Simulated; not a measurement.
Species: CH3BO2, SMILES `BC(=O)O` (charge 0, multiplicity 1).

Give a relaxed geometry from B3LYP-D3(BJ)/def2-TZVP.

Several could match; the one computed here: the end point of this relaxation (other conformers can exist; outside a Z-matrix the atoms follow the SMILES, hydrogens last).
Z-matrix (Å, degrees):
```
C
O 1 1.2131
O 1 1.3417 2 123.42
H 3 0.9741 1 107.87 2 -0.01
B 1 1.5621 2 115.31 3 -180.00
H 5 1.1863 1 118.96 2 86.78
H 5 1.1863 6 121.75 1 173.42
```
